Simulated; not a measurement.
Effect of the nuclear size on neutral einsteinium, [Rn] 5f11 7s2. Calculated with a radial shooting solver on a logarithmic mesh with Libxc functionals: Dirac Kohn-Sham, relativistic LDA (MacDonald-Vosko exchange, VWN5 correlation), spin-unpolarised, spherical densities, finite nucleus; open shells are shared between the two j in proportion to 2j + 1; Fermi nuclear charge, rms radius 5.85 fm. The rms radius is varied about that value; shifts are against it.

rms radius (fm)  total energy shift (eV)  density at nucleus (e/bohr^3)  1s1/2 shift (meV)  2s1/2 shift (meV)  6s1/2 shift (meV)  7s1/2 shift (meV)  5f7/2 shift (meV)  7p1/2 (empty) shift (meV)
5.2186                              -144                      1.186e+07             -54100              -9840              -32.9              -1.47               4.72                      0.968
5.5112                             -78.0                      1.144e+07             -29300              -5330              -17.8             -0.795               2.55                      0.524
5.8505                                 0                      1.099e+07              0.000              0.000              0.000              0.000              0.000                      0.000
6.418                                134                      1.032e+07              50300               9140               30.6               1.36              -4.38                     -0.898
7.2429                               335                      9.508e+06             126000              22900               76.5               3.41              -11.0                      -2.25

Slopes of the eigenvalues against <r^2> in GHz/fm^2, as finite differences over the two radii next to the reference (eigenvalue slopes, not the field-shift constants of lines): 1s1/2 1780000, 2s1/2 323000, 6s1/2 1080, 7s1/2 48.2, 5f7/2 -155, 7p1/2 (empty) -31.8.

Run times: 5 timed runs behind this needed 0.18 to 0.2 s of wall time each (median 0.19 s), on one thread (processor not recorded).
